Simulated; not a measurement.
```xyz
15

C     0.369   -2.007   -0.654
C     0.942   -1.123    0.446
B     0.328    0.323    0.523
S     0.898    1.537    1.766
O    -0.647    0.697   -0.342
Si   -1.585    2.012   -0.670
H     0.526   -1.564   -1.640
H     0.832   -2.997   -0.656
H    -0.708   -2.143   -0.533
H     2.029   -1.029    0.332
H     0.811   -1.601    1.426
H     1.805    0.729    2.337
H    -1.227    3.154    0.209
H    -3.001    1.631   -0.453
H    -1.371    2.380   -2.090
```

Charge 0, multiplicity 1.

Task: List the ωB97M-V/def2-TZVPP orbital energies in eV. (An estimate is asked.)

Result: Computed: Occupied: -2426.59, -1807.66, -526.53, -281.05, -280.92, -220.61, -189.02, -163.72, -163.62, -163.57, -148.66, -102.81, -102.75, -102.75, -31.35, -24.03, -23.18, -20.06, -19.25, -16.24, -15.34, -15.09, -14.21, -14.05, -13.45, -12.94, -12.18, -12.15, -11.80, -11.65, -10.35, -9.82. Lowest empty: 1.56, 2.18, 2.59, 2.79, 3.05, 3.21, 3.29, 3.80.

Wall-clock time of a run on this molecule (15 atoms): wB97M-V/def2-TZVPP single point, 3.5 s. It ran on one NVIDIA H100 GPU, with 2 threads of AMD EPYC 7R13. The host and GPU were shared, so the time is rough. The program was a development build.
